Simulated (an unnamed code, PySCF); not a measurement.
Noncovalent pair: H2O (SMILES O) (first 3 atoms) with CHF3 (SMILES FC(F)F); geometry from B3LYP-D3(BJ)/def2-TZVP.
(charge 0, multiplicity 1):
```xyz
8

O      0.20833    -0.05705     0.03326
H      0.33080     0.77345    -0.43858
H      0.69397    -0.71782    -0.47160
F      0.61609     1.14121     3.66733
C      0.22459    -0.08913     3.28979
F     -0.89864    -0.39277     3.96173
F      1.17990    -0.96066     3.66009
H      0.06437    -0.12803     2.21327
```

Quantity: the interaction energy.

Monomers are frozen at their geometry in the pair; levels with a basis set take the counterpoise correction.

Cores are frozen in the correlated methods. CBS: X⁻³ extrapolation of the correlation energy, Hartree–Fock from the larger set.

The values were computed with the unnamed code (Gaussian orbitals); PySCF for the dispersion terms. Each number belongs to the level named beside it.

Costs are ratios of core time to PBE/def2-TZVPPD (roughly 7 s), for whole runs (searches for the state included, and forces where a run took them) on one shared machine, so rough; each difference counts from -155.9 meV (MP2/CBS(aug-cc-pVTZ, aug-cc-pVQZ) + ΔCCSD(T)/aug-cc-pVDZ, a level with limits of its own).

| level | basis functions | cost | difference (meV) |
|---|---|---|---|
| SVWN5/def2-TZVPPD | 248 | ×0.8 | -59.6 |
| BLYP-D3(BJ)/def2-TZVPPD | 248 | ×1 | 22.9 |
| PBE/def2-TZVPPD | 248 | ×1 | 26.5 |
| revPBE/def2-TZVPPD | 248 | ×1 | 77.5 |
| PBE0/def2-TZVPPD | 248 | ×1 | 16.2 |
| B3LYP-D3(BJ)/def2-TZVPPD | 248 | ×1 | 2.3 |
| MP2/aug-cc-pVTZ | 299 | ×2 | 11.2 |
| BHLYP/def2-TZVPPD | 248 | ×2 | 3.2 |
| B97M-V/def2-TZVPPD | 248 | ×3 | 11.4 |
| B2PLYP-D3(BJ)/def2-TZVPPD | 248 | ×3 | 5.9 |
| MP2/aug-cc-pVQZ | 538 | ×5 | 5.8 |
| CCSD(T)/aug-cc-pVDZ | 142 | ×20 | 19.2 |

With a budget of 10 times the cost of PBE/def2-TZVPPD, the closest level: B3LYP-D3(BJ)/def2-TZVPPD, at 2.3 meV; next is BHLYP/def2-TZVPPD at 3.2 meV.

The unnamed code is a program for electronic structure.
